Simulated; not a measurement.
Br2Si (SMILES Br[Si]Br), singlet, at a GFN2-xTB geometry.

Input for the program:
Input:
```yaml
crystal:
  periodic: [false, false, false]
  atoms:
    - {symbol: Si, position_ang: [-0.02306863, -0.00441753, 1.20707901]}
    - {symbol: Br, position_ang: [0.95296278, -1.45162520, -0.22860751]}
    - {symbol: Br, position_ang: [-0.94373533, 1.45339221, -0.25422409]}
basis:
  gaussian:
    orbitals: 3-21G.json
hamiltonian:
  xc: pbe
```
The basis file holds 3-21G in the JSON format of the Basis Set Exchange.

**Question.** Estimate the number of basis functions that PBE/3-21G returns for this input.

**Answer.** 59

**Question.** What total energy does PBE/3-21G give?

**Answer.** -5410.6097 Eh
